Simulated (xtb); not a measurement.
HO3S, charge -1, singlet, at a GFN2-xTB geometry (a state made from the parent by changing its charge); xtb 6.7.1 with GFN2-xTB.

The xtb input:
```
$ xtb mol.xyz --gfn 2 --chrg -1 --json

# file mol.xyz
5

O     -0.30337657     1.37094129     0.14916757
S     -0.22682072    -0.02602722    -0.35122204
O     -0.98528832    -0.96344190     0.49967529
O      1.51716200    -0.40113072    -0.00777511
H      1.80115449     0.36548603     0.49101065
```

Question: What does xtb print? Leave out banner, timings and long lists.

Answer: 
```
   ID    Z sym.   atoms
    1    8 O      1, 3, 4
    2   16 S      2
    3    1 H      5

           -------------------------------------------------
          |                Calculation Setup                |
           -------------------------------------------------

           -------------------------------------------------
          |                 G F N 2 - x T B                 |
           -------------------------------------------------

          ...................................................
          :                      SETUP                      :
          :.................................................:
          :  # basis functions                  23          :
          :  # atomic orbitals                  22          :
          :  # shells                           10          :
          :  # electrons                        26          :
          :  max. iterations                   250          :
          :  Hamiltonian                  GFN2-xTB          :
          :  restarted?                      false          :
          :  GBSA solvation                  false          :
          :  PC potential                    false          :
          :  electronic temp.          300.0000000     K    :
          :  accuracy                    1.0000000          :
          :  -> integral cutoff          0.2500000E+02      :
          :  -> integral neglect         0.1000000E-07      :
          :  -> SCF convergence          0.1000000E-05 Eh   :
          :  -> wf. convergence          0.1000000E-03 e    :
          :  Broyden damping             0.4000000          :
          :  net charge                         -1          :
          :  unpaired electrons                  0          :
          ...................................................

 iter      E             dE          RMSdq      gap      omega  full diag
   1    -16.2305010 -0.162305E+02  0.101E+01    6.03       0.0  T
   2    -16.2426588 -0.121577E-01  0.511E+00    5.59       1.0  T
   3    -16.2443588 -0.170004E-02  0.118E+00    5.35       1.0  T
   4    -16.2446060 -0.247193E-03  0.276E-01    5.41       1.0  T
   5    -16.2446155 -0.948721E-05  0.117E-01    5.42       1.0  T
   6    -16.2446180 -0.253302E-05  0.514E-02    5.43       1.0  T
   7    -16.2446185 -0.472916E-06  0.121E-02    5.43       3.7  T
   8    -16.2446185 -0.299995E-07  0.352E-03    5.43      12.7  T
   9    -16.2446185 -0.252244E-08  0.131E-03    5.43      34.0  T
[...]
         :: total energy             -16.195384226062 Eh    ::
[...]
        21                          0.8849954              24.0820
        22                          1.2527838              34.0900
      -------------------------------------------------------------
                  HL-Gap            0.1994262 Eh            5.4267 eV
             Fermi-level           -0.0722234 Eh           -1.9653 eV

     #   Z          covCN         q      C6AA      α(0)
     1   8 O        0.859    -0.647    27.292     7.004
     2  16 S        2.555     0.644   117.536    18.247
     3   8 O        0.859    -0.625    26.729     6.932
     4   8 O        1.638    -0.628    25.841     6.862
     5   1 H        0.809     0.255     0.872     1.466

 Mol. C6AA /au·bohr⁶  :        732.812505
 Mol. C8AA /au·bohr⁸  :      21797.304112
 Mol. α(0) /au        :         40.510581

Wiberg/Mayer (AO) data.
largest (>0.10) Wiberg bond orders for each atom

 ---------------------------------------------------------------------------
     #   Z sym  total        # sym  WBO       # sym  WBO       # sym  WBO
 ---------------------------------------------------------------------------
     1   8 O    1.885 --     2 S    1.705     3 O    0.111
     2  16 S    4.294 --     3 O    1.746     1 O    1.705     4 O    0.835
     3   8 O    1.923 --     2 S    1.746     1 O    0.111
     4   8 O    1.884 --     5 H    0.921     2 S    0.835
     5   1 H    0.935 --     4 O    0.921
 ---------------------------------------------------------------------------

Topologies differ in total number of bonds
Writing topology from bond orders to xtbtopo.mol

molecular dipole:
                 x           y           z       tot (Debye)
 q only:        0.327       0.082      -0.953
   full:        0.541       0.199      -0.546       2.018
molecular quadrupole (traceless):
                xx          xy          yy          xz          yz          zz
 q only:       -1.085       1.231      -4.364       3.327       1.169       5.450
  q+dip:       -0.846       1.719      -5.022       3.632       1.365       5.868
   full:       -0.323       1.677      -4.951       3.924       1.430       5.274

           -------------------------------------------------
          | TOTAL ENERGY              -16.195384226062 Eh   |
          | GRADIENT NORM               0.000080306832 Eh/α |
          | HOMO-LUMO GAP               5.426663501434 eV   |
           -------------------------------------------------

normal termination of xtb
```
